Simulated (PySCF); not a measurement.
# Static response to an electric field

Compound: (F3Sn)2CH2, CH2F6Sn2.
Structure used (PBE0-D3(BJ)/def2-SVP), in Å, numbered top down from 1:
```
atom  x, y, z in Å
Sn1   -0.711    1.022   -0.934
F2    -2.325    1.342    0.044
F3    -1.375    1.007   -2.741
F4     0.544    2.463   -1.030
C5     0.124   -0.945   -0.628
Sn6    0.796   -0.784    1.361
F7    -0.066   -1.667    2.818
F8     0.164    1.084    1.396
F9     2.652   -0.766    1.809
H10    0.951   -1.129   -1.328
H11   -0.655   -1.714   -0.738
```

Level: CAM-B3LYP/def2-SVPD (PySCF), static field, nuclei fixed, core orbitals frozen in the response. The polarisability tensor in these axes (au):

```
x    75.36  -6.09   9.09
y    -6.09  76.14 -10.26
z     9.09 -10.26  84.63
```

Give the principal values, the mean and the anisotropy Δα = √{½[(α1 − α2)² + (α2 − α3)² + (α1 − α3)²]}.

Principal values 69.28, 69.83 and 97.02 au; mean 78.71 au = 11.66 Å³ = 12.98 × 10⁻⁴⁰ C²·m²/J; Δα = 27.47 au (35 % of the mean).

What is the dipole moment, and where does it point?

(1.60, -4.89, -0.71) D, 5.19 D in size, pointing from the negative to the positive side. Measured along this direction, the outermost atoms are F4 and F2 at the negative end and H10 and H11 at the positive end.

Estimate the molar refractivity from the static electronic polarisability.

Lorentz–Lorenz: R = (4π/3)N_A α = 2.5225 cm³/(mol·Å³) × 11.66 Å³ = 29.4 cm³/mol, in the limit of long wavelengths.

Find the Langevin capture rate constant for H3+ (3.023 u) meeting this molecule (367.810 u), k = 2.342 × 10⁻⁹ cm³/s × √(α in Å³ / reduced mass in u).

The reduced mass is 3.00 u, so k = 4.62 × 10⁻⁹ cm³/s. The formula leaves out the permanent dipole, which adds to the capture rate.

In a dilute gas of rigid molecules at 400 K, how does the orientational term μ²/3kT compare with the electronic polarisability?

In Gaussian units μ²/3kT = 162.80 Å³ against 11.66 Å³, a ratio of 13.96; the Debye molar polarisation (4π/3)N_A(α + μ²/3kT) is 440.1 cm³/mol, leaving out the vibrational part.

Give the principal axes and the span of the nuclei along them.

Largest value along (0.45, -0.50, 0.74), where the nuclei span 6.07 Å; middle along (0.89, 0.24, -0.38), 3.26 Å; least along (0.01, 0.83, 0.55), 3.52 Å. The strongest response lies along the longest span, while the other two are in reverse order.

What depolarisation ratio follows for Rayleigh scattering of linearly polarised light, taking the static tensor?

ρ = 3Δα²/(45ᾱ² + 4Δα²) = 2263.0/(278786 + 3017.3) = 0.00803.

Geometry: PBE0-D3(BJ)/def2-SVP; no solvent, vibrations or thermal averaging. Atoms past krypton carry effective core potentials; spin–orbit coupling is left out.

These values come from a run that also computed excited states and ΔSCF ions. On an AMD EPYC 9B45 with one thread, no GPU, shared host with 96 logical CPUs at a one-minute load of 27, this took 4.1 min wall (with the writing of density and orbital grids) and 1.6 GiB of memory at its peak.
